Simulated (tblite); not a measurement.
Torsional barriers computed with GFN2-xTB (tblite), climbing-image nudged elastic band, gas phase; electronic energies of the top image counted from the start geometry. The bands met a force threshold of 0.05 eV/Å; their tops weren't refined or checked by frequencies and can lie a kcal/mol or more above the method's true saddle points. Atom numbers follow the mapped SMILES.

Question: Rank the forward barriers of these bands, lowest first.
A. `[CH3:1][CH2:2][CH2:3][C:4](=[O:5])[O:6][SiH3:7]`: C3–C4–O6–Si7 from 180° to 0°
B. `[F:1][C:2]([F:3])([F:4])[CH2:5][c:6]1[cH:7][cH:8][cH-:9][cH:10]1` (charge -1): F3–C2–C5–C6 from -61° to 62°
C. `[CH2:1]=[CH:2][C:3](=[O:4])[CH2:5][C:6]([F:7])([F:8])[F:9]`: C3–C5–C6–F7 from -68° to 53°
D. `[F:1][C:2]([F:3])([F:4])[C@H:5]1[CH:6]=[CH:7][O:8][CH2:9]1`: F3–C2–C5–C9 from -63° to 56°
E. `[CH3:1][O:2][c:3]1[cH:4][cH:5][c:6]([SiH3:7])[p-:8]1` (charge -1): P8–C3–O2–C1 from 1° to 180°

Answer: C (1.6 kcal/mol), B (2.1 kcal/mol), D (2.6 kcal/mol), E (4.0 kcal/mol), A (4.5 kcal/mol).

| SMILES | ends of the turned bond | barrier (kcal/mol) | end above start (kcal/mol) | dihedral at top (°) | bond at start (Å) | bond at top (Å) | Eyring rate at 298 K (s⁻¹) |
| --- | --- | --- | --- | --- | --- | --- | --- |
| C=CC(=O)CC(F)(F)F | sp3 carbon next to a carbonyl / CF3 carbon | 1.6 | 0.0 | -7 | 1.517 | 1.525 | 4 × 10^11 |
| FC(F)(F)Cc1cc[cH-]c1 | CF3 carbon / benzylic-type carbon | 2.1 | 0.0 | 2 | 1.512 | 1.526 | 2 × 10^11 |
| FC(F)(F)[C@H]1C=COC1 | CF3 carbon / allylic carbon | 2.6 | 0.0 | -4 | 1.524 | 1.542 | 7 × 10^10 |
| COc1ccc([SiH3])[p-]1 | aromatic carbon bearing oxygen / aryl ether oxygen | 4.0 | 3.4 | 136 | 1.393 | 1.403 | 7 × 10^9 |
| CCCC(=O)O[SiH3] | carbonyl carbon / oxygen singly bound to a carbonyl carbon | 4.5 | 3.4 | -61 | 1.330 | 1.341 | 3 × 10^9 |

Rates take the electronic barrier for the free energy of activation. GFN2-xTB barriers can miss by several kcal/mol, and conformer orders can be wrong, so the ranking may change at better levels.

Time and hardware: 5 timed runs behind this (inputs of 14 to 17 atoms) took 1.8 to 17 s of wall time each (median 4.5 s), on one thread of Arm Neoverse N1 or Arm Neoverse V2 (where recorded). Some hosts were shared with other jobs.
